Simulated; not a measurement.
Q: Coulomb parameter of the 4d shell of neutral molybdenum in the model configuration [Kr] 4d3.5 5s1 5p1.5, as a second difference U = [E(n + 0.5) + E(n - 0.5) - 2 E(n)] / (0.5)^2 with all orbitals relaxed. "Bare": the charge of the atom changes with n. "Screened": the 5p shell takes up the change at fixed total charge, which measures U(4d,4d) + U(5p,5p) - 2 U(4d,5p). Method: scalar-relativistic Kohn-Sham, r2SCAN, spin-unpolarised, spherical densities, finite nucleus; meta-GGA in the generalised Kohn-Sham scheme; Fermi nuclear charge, rms radius 4.4091 fm; computed with a radial shooting solver on a logarithmic mesh with Libxc functionals. Estimate both.

A: U(bare) = 8.584 eV, U(screened by 5p) = 2.316 eV, against the Slater integral F0(4d,4d) = 14.070 eV with frozen orbitals. The step up makes a negative ion, whose loosely bound charge lowers the bare value.

Run times: 5 timed runs behind this needed 0.09 to 0.11 s of wall time each (median 0.1 s), on one thread (processor not recorded).
